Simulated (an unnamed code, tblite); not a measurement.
Removing an electron: NiH2(SeMe2)2 (C₄H₁₄NiSe₂). Charge 0, multiplicity 1. Geometry: PBE-D4/def2-SVP. The unnamed code, gas phase; energy differences of separate SCF runs; the oxidised species was run as a doublet alone.

Cartesian coordinates in Å:
```
Ni -0.178 -0.649 -1.009
H -0.622 -0.999 -2.412
H -0.154 -1.816 -1.971
Se 0.581 -1.568 0.863
C 1.791 -0.334 1.836
C 2.015 -2.856 0.407
H 2.537 0.091 1.139
H 2.291 -0.871 2.665
H 1.161 0.478 2.246
H 2.794 -2.354 -0.196
H 2.448 -3.287 1.330
H 1.534 -3.647 -0.199
Se -0.592 1.531 -0.923
C -1.313 2.064 0.845
C -2.280 1.894 -1.893
H -2.129 1.378 1.143
H -1.677 3.109 0.804
H -0.482 1.989 1.571
H -3.092 1.264 -1.483
H -2.539 2.968 -1.817
H -2.095 1.615 -2.947
```

The xTB rows come from tblite. In the singlet, H2 and H3 lie 1.04 Å apart (atoms count from 1), so these atoms are partly bonded to each other.

```
              level  −HOMO (eV)  vertical IE (eV)  −LUMO (eV)  HOMO–LUMO gap (eV)
           GFN1-xTB        8.67             11.78        6.16                2.52
           GFN2-xTB        8.62             11.48        5.49                3.13
   PBE-D4/def2-TZVP        3.65              6.68        0.71                2.94
r2SCAN-D4/def2-TZVP        3.64              6.34        0.47                3.17
  PBE0-D4/def2-TZVP        5.08              5.96       -0.16                5.23
```

 Raw xTB energy differences between charge states are shifted by several eV; the methods need an empirical correction for them.

Timing (inputs of 21 atoms): wall time on Intel Xeon Platinum 8488C. For example: PBE0-D4/def2-TZVP single point in the unnamed code (2 runs), 18 s to 2.6 min each on 4 threads. The hosts were shared, and the unnamed code was a development build.
